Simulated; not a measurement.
All-electron atom: the selenium ion Se+ in [Ar] 3d10 4s2 4p1 4f2 (not the ground configuration).

Calculated with a radial shooting solver on a logarithmic mesh with Libxc functionals: Dirac Kohn-Sham, PBE, spin-unpolarised, spherical densities, finite nucleus; open shells fill j = l - 1/2 first; Fermi nuclear charge, rms radius 4.14 fm.

Energy parts (eV):
| part | energy |
|---|---|
| total | -66077.238 |
| kinetic | 67663.563 |
| electron-nucleus | -158726.027 |
| Hartree | 27354.625 |
| exchange-correlation | -2369.399 |

Orbitals (lengths in bohr, moments of r in powers of bohr; r(max) is where P^2 peaks):
| orbital | occ. | eigenvalue (eV) | r(max) | <r^2> | small-component weight |
|---|---|---|---|---|---|
| 1s1/2 | 2 | -12528.40 | 0.02880 | 0.002616 | 1.52e-02 |
| 2s1/2 | 2 | -1633.540 | 0.1645 | 0.04521 | 2.98e-03 |
| 2p1/2 | 2 | -1468.288 | 0.1296 | 0.03486 | 2.97e-03 |
| 2p3/2 | 4 | -1426.518 | 0.1327 | 0.03631 | 2.91e-03 |
| 3s1/2 | 2 | -240.2016 | 0.5023 | 0.3789 | 7.06e-04 |
| 3p1/2 | 2 | -183.6589 | 0.4946 | 0.3973 | 6.55e-04 |
| 3p3/2 | 4 | -177.7773 | 0.5032 | 0.4115 | 6.37e-04 |
| 3d3/2 | 4 | -80.2931 | 0.4509 | 0.4850 | 5.16e-04 |
| 3d5/2 | 6 | -79.3924 | 0.4536 | 0.4915 | 5.11e-04 |
| 4s1/2 | 2 | -39.7341 | 1.449 | 3.065 | 1.18e-04 |
| 4p1/2 | 1 | -27.3072 | 1.627 | 4.037 | 9.15e-05 |
| 4p3/2 | 0 | -26.7247 | 1.652 | 4.154 | 8.94e-05 |
| 4d3/2 | 0 | -10.6096 | 2.355 | 9.780 | 4.39e-05 |
| 4d5/2 | 0 | -10.5619 | 2.366 | 9.859 | 4.37e-05 |
| 4f5/2 | 2 | -3.1651 | 5.794 | 47.78 | 6.89e-06 |
| 4f7/2 | 0 | -3.1650 | 5.794 | 47.78 | 6.89e-06 |
| 5s1/2 | 0 | -10.5461 | 3.744 | 18.62 | 2.71e-05 |

The highest occupied level is 4f5/2 at -3.165 eV. The configuration is held as typed, so some empty levels lie below it. The density falls to 0.001 e/bohr^3 at r = 5.25 bohr.

Time and hardware: the calculation behind this needed 0.17 s of wall time on one thread (processor not recorded).
